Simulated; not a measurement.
Born–Oppenheimer molecular dynamics of C$_{2}$H$_{10}$O$_{2}$Si (15 atoms, charge 0, multiplicity 1). It starts at the highest image of a converged band. Of that band: Neighbouring images differ by up to 1.9 eV, so the band resolves the path poorly. A vibrational analysis at the climbing image gives one clearly imaginary mode, 1140i cm⁻¹: a first-order saddle point.

Theory: RKS PBE-D4/6-31G*.

* ensemble: NVE (velocity Verlet)
* time step: 0.5 fs
* steps asked: 200
* starting velocities drawn for: 100 K
* seed: 3675

Frames 2.5 fs apart, positions in Å, forces in eV/Å.

Velocities at 15.0 fs (Å/ps):

```
Si -0.03 0.02 -2.74
H -25.20 11.40 4.38
O 1.12 -0.13 -0.61
C -1.78 -1.04 2.00
H -1.44 9.76 13.22
H 12.14 -1.13 8.04
H 17.87 -11.74 16.26
O 1.57 -2.00 1.04
C -1.36 -1.06 1.44
H -0.17 6.98 -1.11
H -9.36 7.37 3.60
H 4.91 3.65 2.59
H 0.18 14.36 -13.01
H 9.57 13.88 -3.11
H -13.03 3.71 -2.17
```

```xyz
15
Properties=species:S:1:pos:R:3:forces:R:3 time_fs=15.0 energy_less_start_eV=-0.020 T=112
Si -0.571 0.234 0.149 -0.48 0.02 -1.24
H 0.827 0.500 -0.816 -0.42 0.01 -0.03
O -1.476 -0.275 -1.199 0.07 0.28 0.02
C -1.141 0.123 -2.535 -0.50 -0.72 0.37
H -0.572 1.676 0.576 -0.06 0.12 0.15
H -1.474 -0.449 1.151 0.11 0.00 0.06
H 1.416 -0.136 0.205 0.55 0.03 0.15
O 0.918 -0.651 0.952 -0.03 -0.38 0.44
C 1.219 -0.425 2.353 -0.12 -0.87 0.10
H -1.613 -0.587 -3.241 0.09 -0.07 0.13
H -1.543 1.105 -2.763 -0.17 0.70 -0.07
H -0.063 0.129 -2.687 0.56 0.04 -0.15
H 0.238 -0.409 2.883 0.45 -0.25 -0.13
H 1.689 0.543 2.473 0.42 0.49 0.15
H 1.884 -1.265 2.684 -0.47 0.60 0.06
15
Properties=species:S:1:pos:R:3:forces:R:3 time_fs=17.5 energy_less_start_eV=-0.098 T=159
Si -0.571 0.234 0.141 -0.31 0.71 -0.97
H 0.753 0.528 -0.806 -0.22 -0.04 -0.06
O -1.473 -0.275 -1.201 -0.26 0.07 0.03
C -1.147 0.119 -2.529 0.02 0.60 0.16
H -0.579 1.699 0.613 -0.14 -0.32 0.03
H -1.440 -0.452 1.172 0.06 -0.04 -0.04
H 1.475 -0.166 0.252 0.31 -0.15 0.35
O 0.922 -0.657 0.955 0.28 -0.25 0.13
C 1.216 -0.428 2.356 0.46 1.36 -0.50
H -1.612 -0.574 -3.241 -0.02 -0.29 -0.01
H -1.567 1.135 -2.754 0.30 -0.31 0.09
H -0.041 0.139 -2.684 -0.28 0.06 -0.06
H 0.245 -0.381 2.851 -0.23 -0.24 0.32
H 1.719 0.578 2.469 -0.24 -0.83 0.05
H 1.844 -1.246 2.684 0.28 -0.33 0.49
15
Properties=species:S:1:pos:R:3:forces:R:3 time_fs=20.0 energy_less_start_eV=-0.146 T=188
Si -0.572 0.236 0.131 -0.33 1.08 -0.58
H 0.666 0.554 -0.800 0.19 -0.04 -0.16
O -1.471 -0.274 -1.202 -0.62 -0.15 0.04
C -1.152 0.119 -2.523 0.26 0.98 -0.12
H -0.593 1.705 0.650 -0.20 -0.48 -0.04
H -1.404 -0.458 1.191 0.01 -0.09 -0.14
H 1.553 -0.205 0.319 0.07 -0.28 0.33
O 0.927 -0.663 0.959 0.69 -0.11 0.00
C 1.214 -0.425 2.357 0.41 1.44 -0.44
H -1.612 -0.577 -3.241 0.00 -0.19 0.04
H -1.576 1.150 -2.741 0.40 -0.68 0.09
H -0.033 0.153 -2.686 -0.64 0.02 0.01
H 0.242 -0.366 2.836 -0.38 -0.15 0.41
H 1.737 0.571 2.468 -0.31 -0.80 0.05
H 1.817 -1.242 2.712 0.44 -0.55 0.52
15
Properties=species:S:1:pos:R:3:forces:R:3 time_fs=22.5 energy_less_start_eV=-0.216 T=229
Si -0.574 0.240 0.120 -0.48 1.02 -0.18
H 0.592 0.579 -0.804 0.70 0.02 -0.28
O -1.472 -0.275 -1.203 -0.92 -0.32 0.13
C -1.156 0.122 -2.517 -0.03 0.09 -0.29
H -0.619 1.683 0.687 -0.21 -0.32 -0.03
H -1.367 -0.469 1.202 -0.03 -0.16 -0.21
H 1.636 -0.259 0.403 0.10 -0.18 -0.13
O 0.935 -0.670 0.963 0.86 -0.13 0.28
C 1.215 -0.416 2.356 -0.36 -0.99 0.57
H -1.611 -0.591 -3.238 0.10 0.08 0.19
H -1.563 1.130 -2.724 -0.03 0.04 -0.12
H -0.059 0.168 -2.687 -0.04 -0.04 -0.03
H 0.221 -0.361 2.842 0.29 -0.07 0.03
H 1.741 0.523 2.470 0.29 0.56 0.13
H 1.811 -1.265 2.767 -0.26 0.38 -0.07
15
Properties=species:S:1:pos:R:3:forces:R:3 time_fs=25.0 energy_less_start_eV=-0.181 T=208
Si -0.577 0.246 0.108 -0.35 0.70 0.01
H 0.558 0.604 -0.824 0.86 0.04 -0.19
O -1.476 -0.276 -1.204 -1.05 -0.38 0.20
C -1.161 0.126 -2.512 -0.30 -0.68 -0.23
H -0.657 1.643 0.722 -0.18 0.04 0.01
H -1.331 -0.489 1.201 -0.06 -0.22 -0.24
H 1.724 -0.325 0.480 -0.10 -0.17 -0.43
O 0.946 -0.678 0.968 1.16 -0.03 0.40
C 1.214 -0.411 2.358 -0.69 -1.78 1.21
H -1.605 -0.600 -3.224 0.04 0.15 0.10
H -1.552 1.113 -2.714 -0.46 0.78 -0.31
H -0.086 0.181 -2.689 0.66 -0.07 -0.06
H 0.213 -0.359 2.852 0.49 0.06 -0.17
H 1.759 0.503 2.480 0.40 0.94 0.13
H 1.793 -1.269 2.820 -0.42 0.63 -0.43
15
Properties=species:S:1:pos:R:3:forces:R:3 time_fs=27.5 energy_less_start_eV=-0.243 T=245
Si -0.581 0.254 0.096 0.14 0.42 -0.05
H 0.573 0.630 -0.854 0.47 -0.05 0.18
O -1.484 -0.279 -1.204 -0.96 -0.30 0.11
C -1.167 0.128 -2.509 -0.05 0.16 -0.32
H -0.706 1.606 0.757 -0.13 0.33 -0.01
H -1.299 -0.523 1.185 -0.06 -0.24 -0.24
H 1.805 -0.402 0.533 -0.57 -0.23 -0.41
O 0.961 -0.685 0.974 1.58 0.05 0.32
C 1.210 -0.414 2.366 0.17 0.19 0.91
H -1.597 -0.603 -3.206 -0.14 -0.04 -0.20
H -1.565 1.134 -2.721 -0.21 0.07 -0.16
H -0.080 0.189 -2.695 0.24 -0.08 0.07
H 0.231 -0.353 2.853 -0.17 0.22 0.02
H 1.796 0.531 2.497 -0.46 -0.35 -0.05
H 1.754 -1.240 2.849 0.15 -0.15 -0.17
15
Properties=species:S:1:pos:R:3:forces:R:3 time_fs=30.0 energy_less_start_eV=-0.231 T=238
Si -0.584 0.263 0.084 0.57 0.29 -0.03
H 0.615 0.654 -0.873 -0.08 -0.15 0.52
O -1.495 -0.282 -1.204 -0.73 -0.10 -0.11
C -1.172 0.130 -2.507 0.22 0.86 -0.58
H -0.762 1.586 0.791 -0.05 0.34 -0.13
H -1.271 -0.570 1.154 -0.04 -0.17 -0.23
H 1.854 -0.491 0.562 -0.45 -0.06 -0.45
O 0.982 -0.693 0.982 1.27 -0.10 0.51
C 1.207 -0.417 2.378 0.50 1.34 0.29
H -1.596 -0.606 -3.199 -0.16 -0.05 -0.28
H -1.589 1.160 -2.737 0.17 -0.74 0.06
H -0.060 0.193 -2.696 -0.51 -0.06 0.20
H 0.239 -0.335 2.855 -0.63 0.25 0.11
H 1.808 0.543 2.511 -0.71 -0.80 -0.10
H 1.723 -1.221 2.870 0.62 -0.85 0.21
15
Properties=species:S:1:pos:R:3:forces:R:3 time_fs=32.5 energy_less_start_eV=-0.326 T=294
Si -0.586 0.272 0.072 0.62 0.18 0.17
H 0.653 0.669 -0.862 -0.43 -0.17 0.59
O -1.509 -0.287 -1.204 -0.49 0.14 -0.30
C -1.177 0.136 -2.508 -0.06 0.19 -0.74
H -0.821 1.586 0.817 0.05 0.12 -0.31
H -1.244 -0.627 1.110 0.02 -0.02 -0.17
H 1.879 -0.583 0.564 0.04 0.15 -0.42
O 1.008 -0.701 0.992 0.49 -0.23 0.77
C 1.206 -0.414 2.392 -0.01 -0.15 0.51
H -1.604 -0.612 -3.206 0.04 0.19 -0.05
H -1.605 1.147 -2.750 0.14 -0.45 0.09
H -0.068 0.193 -2.685 -0.44 -0.02 0.15
H 0.215 -0.303 2.861 -0.04 0.02 -0.23
H 1.783 0.513 2.520 -0.01 0.14 0.05
H 1.724 -1.244 2.899 0.08 -0.09 -0.09
15
Properties=species:S:1:pos:R:3:forces:R:3 time_fs=35.0 energy_less_start_eV=-0.318 T=290
Si -0.587 0.282 0.061 0.29 -0.04 0.42
H 0.667 0.674 -0.817 -0.45 -0.10 0.38
O -1.525 -0.290 -1.205 -0.27 0.36 -0.46
C -1.183 0.142 -2.513 -0.59 -0.99 -0.43
H -0.877 1.592 0.825 0.14 -0.10 -0.41
H -1.217 -0.685 1.056 0.06 0.14 -0.06
H 1.903 -0.667 0.542 -0.07 0.24 0.04
O 1.035 -0.710 1.004 0.28 -0.22 0.59
C 1.205 -0.411 2.409 -0.38 -1.63 0.49
H -1.610 -0.607 -3.218 0.16 0.22 0.06
H -1.615 1.111 -2.760 -0.22 0.58 -0.07
H -0.098 0.192 -2.667 0.33 0.05 -0.04
H 0.188 -0.271 2.855 0.45 -0.25 -0.42
H 1.758 0.493 2.532 0.70 1.05 0.22
H 1.730 -1.273 2.923 -0.43 0.68 -0.30
15
Properties=species:S:1:pos:R:3:forces:R:3 time_fs=37.5 energy_less_start_eV=-0.346 T=306
Si -0.588 0.291 0.050 -0.36 -0.41 0.63
H 0.655 0.673 -0.751 -0.08 0.06 -0.07
O -1.542 -0.293 -1.208 -0.08 0.52 -0.62
C -1.191 0.144 -2.519 -0.73 -0.83 -0.03
H -0.925 1.594 0.810 0.15 -0.14 -0.37
H -1.186 -0.735 0.999 0.08 0.25 0.11
H 1.922 -0.736 0.524 -0.21 0.31 0.51
O 1.064 -0.719 1.018 0.22 -0.24 0.31
C 1.202 -0.416 2.428 0.61 -0.21 -0.19
H -1.607 -0.591 -3.227 0.06 -0.10 -0.13
H -1.636 1.104 -2.772 -0.18 0.68 -0.05
H -0.110 0.194 -2.651 0.55 0.11 -0.15
H 0.184 -0.251 2.825 0.11 -0.31 -0.18
H 1.767 0.524 2.556 0.11 -0.05 0.14
H 1.713 -1.267 2.932 -0.25 0.36 0.07
15
Properties=species:S:1:pos:R:3:forces:R:3 time_fs=40.0 energy_less_start_eV=-0.286 T=271
Si -0.589 0.300 0.041 -1.07 -0.84 0.68
H 0.640 0.676 -0.688 0.46 0.21 -0.54
O -1.559 -0.293 -1.213 0.12 0.62 -0.77
C -1.203 0.143 -2.526 -0.32 0.35 0.02
H -0.965 1.588 0.773 0.09 0.01 -0.19
H -1.150 -0.771 0.948 0.05 0.27 0.30
H 1.933 -0.787 0.533 0.30 0.31 0.45
O 1.094 -0.730 1.034 -0.29 -0.23 0.47
C 1.203 -0.421 2.445 1.22 1.48 -1.08
H -1.601 -0.580 -3.244 -0.05 -0.31 -0.24
H -1.665 1.132 -2.787 0.30 -0.26 0.17
H -0.096 0.202 -2.643 -0.23 0.11 -0.13
H 0.185 -0.250 2.785 -0.43 -0.20 0.16
H 1.784 0.553 2.588 -0.44 -0.97 0.02
H 1.684 -1.243 2.946 0.29 -0.55 0.68
15
Properties=species:S:1:pos:R:3:forces:R:3 time_fs=42.5 energy_less_start_eV=-0.310 T=285
Si -0.592 0.307 0.033 -1.21 -1.06 0.29
H 0.650 0.691 -0.656 0.50 0.18 -0.61
O -1.576 -0.291 -1.221 0.32 0.64 -0.76
C -1.217 0.143 -2.534 -0.06 0.58 -0.24
H -0.999 1.583 0.725 -0.01 0.22 0.02
H -1.111 -0.790 0.915 0.01 0.22 0.44
H 1.960 -0.820 0.568 0.64 0.27 0.28
O 1.122 -0.741 1.052 -0.44 -0.20 0.58
C 1.209 -0.420 2.458 0.66 0.64 -0.81
H -1.597 -0.585 -3.273 0.02 -0.05 0.05
H -1.678 1.148 -2.792 0.40 -0.62 0.19
H -0.093 0.217 -2.643 -0.65 0.05 -0.09
H 0.165 -0.260 2.753 -0.10 -0.15 0.21
H 1.778 0.532 2.622 -0.19 -0.44 0.02
H 1.669 -1.245 2.997 0.12 -0.30 0.45
```

Of the whole run (100 fs, mean temperature of the second half 538 K): The conserved energy stayed within 0.097 meV per atom of its start (net change 0.039 meV per atom), so the integration is sound. The system heated up, since it started high on the potential surface and ran downhill. A run of 0.1 ps of so small a system gives no equilibrium averages. The orbitals stay closed-shell, which can raise the energy where a bond breaks towards radicals; this wasn't checked here.

Time of the run: 6.4 min on 2 threads of Arm Neoverse V2, with other jobs on the host, peak memory 0.15 GiB.
